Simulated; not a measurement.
Results of the Gaussian-basis code of the program.

A structure relaxed at PBE0-D4/def2-TZVP, charge 0, multiplicity 1:

```xyz
13

C    -1.3176    2.0241    0.5273
N    -0.5286    1.6044   -0.3571
Si    0.8910    0.6503    0.0235
N     0.8840   -0.8993   -0.6871
C    -0.0117   -1.9604   -0.2783
H    -2.2032    2.6113    0.2543
H    -1.1866    1.8429    1.6082
H     0.9592    0.4750    1.5070
H     2.0561    1.3923   -0.5146
H     1.2053   -0.9846   -1.6382
H    -0.2211   -1.8675    0.7907
H    -0.9741   -1.9471   -0.8048
H     0.4473   -2.9415   -0.4309
```

(1) Give its formula and SMILES.

(2) Point group (tolerance 0.08 Å, 0.16 Å for H)?

(3) Summarise the bond lengths by kind.

## Answers

(1) C2H8N2Si, `C=N[SiH2]NC`.

(2) C1.

(3) 2 × C–N 1.257 to 1.448 Å; 5 × C–H 1.093 to 1.104 Å; 2 × N–Si 1.705 to 1.752 Å; 2 × H–Si 1.482 to 1.495 Å; 1 × H–N 1.008 Å.

Wall time of a run on this molecule (13 atoms): PBE0-D4/def2-TZVP relaxation, 37 s. It ran on 4 threads of Arm Neoverse V2. The host was shared with other jobs. The program was a development build.
